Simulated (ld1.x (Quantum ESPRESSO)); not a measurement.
Scattering properties, TM potential for Ge

Ge (Z = 32), norm-conserving Troullier–Martins (Kleinman–Bylander form), made with ld1.x (Quantum ESPRESSO) 7.5 (PBEsol, scalar-relativistic). Core [Ar], reference 3d10 4s2 4p0.5 (charge +1.5). Waves: 4p (bound): rc 2.05 bohr; 3d (bound): rc 1.05 bohr; 4s (bound): rc 1.55 bohr. Local part: the s channel. Core correction: a·sin(br)/r model core, default radius (core density twice the valence density).

The phase is arctan(r·u′/u) with u = r·R(r), unwrapped; energies in Ry, scanned from -5 to 5 Ry. A pole is an energy at which the radial function vanishes at the test radius. The pseudo phase is shifted by a multiple of π to meet the all-electron one at the reference energy, and phase errors are pseudo minus all-electron; the curves can meet again beyond the range given. Levels narrower than the energy grid can be missing from the lists of poles.

```
channel  radius (bohr)  reference energy (Ry)  poles, all-electron  poles, pseudo  unbroken range about the reference energy with phases within 0.05 rad  phase error 1 Ry above the reference energy (rad)
      s           2.26                  -1.80                -0.15          -0.18                                                              below 2.4                                             -0.002
      p           2.26                  -1.13                 1.19           1.19                                                              below 4.6                                             -0.000
      d           2.26                  -3.20          -3.15, 3.54    -3.15, 4.97                                                             below -0.8                                             +0.008
```

Phases in the d channel:

```csv
E (Ry),all-electron,pseudo
-5.00,1.350,1.351
-4.74,1.341,1.342
-4.48,1.331,1.333
-4.22,1.319,1.320
-3.96,1.302,1.304
-3.70,1.274,1.277
-3.44,1.197,1.201
-3.18,-1.474,-1.473
-2.92,-1.777,-1.774
-2.66,-1.825,-1.820
-2.40,-1.855,-1.848
-2.14,-1.881,-1.873
-1.88,-1.910,-1.899
-1.62,-1.942,-1.927
-1.36,-1.982,-1.960
-1.10,-2.031,-2.000
-0.84,-2.095,-2.050
-0.58,-2.183,-2.115
-0.32,-2.312,-2.202
-0.06,-2.507,-2.324
0.20,-2.811,-2.501
0.46,-3.235,-2.761
0.72,-3.672,-3.115
0.98,-3.998,-3.506
1.24,-4.209,-3.834
1.50,-4.347,-4.067
1.76,-4.442,-4.226
2.02,-4.511,-4.336
2.28,-4.563,-4.416
2.54,-4.604,-4.476
2.80,-4.639,-4.523
3.06,-4.668,-4.560
3.32,-4.693,-4.591
3.58,-4.716,-4.617
3.84,-4.737,-4.640
4.10,-4.758,-4.660
4.36,-4.777,-4.677
4.62,-4.797,-4.693
4.88,-4.817,-4.708
```

Timing: the run behind this needed 1.5 s (wall time) on one thread (processor not recorded).
